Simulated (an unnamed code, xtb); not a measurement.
One start, two levels: F3Si (intended: SMILES F[Si](F)F), every atom displaced at random, sigma 0.30 A.

```xyz
4

F     -0.3904     0.7063    -1.3355
Si     0.4957     0.4652     0.6492
F     -1.1563    -0.5035     0.4301
F      1.0509    -0.6679     0.2562
```
Charge 0, spin multiplicity 2.

With GFN2-xTB as run in xtb the first stationary point (minimum) lies 132.6 kcal/mol below the start; the intended bonds are there; point group C3v.

Q: What does r2SCAN/def2-TZVP, unrestricted (unnamed code) give from the same start?

A: The same connectivity: the first stationary point (minimum) lies 165.3 kcal/mol below the start; the intended bonds are there; point group C3v.
Bond lengths (Å): F1–Si2 1.584, Si2–F3 1.584, Si2–F4 1.584; angles (°): F1–Si2–F3 107.8, F1–Si2–F4 107.8, F3–Si2–F4 107.8. GFN2-xTB: This xTB method has no spin polarisation; the multiplicity only sets the occupations.
r2SCAN: <S²> = 0.75. Bonds are judged by distance (1.2 times the sum of covalent radii, 1.32 for bridging hydrogen, 1.5 where pieces are held stiffly; atoms across a flat four-ring of two O, N, S or halogen bridges, and doubly bridged s-block atoms, are not joined).
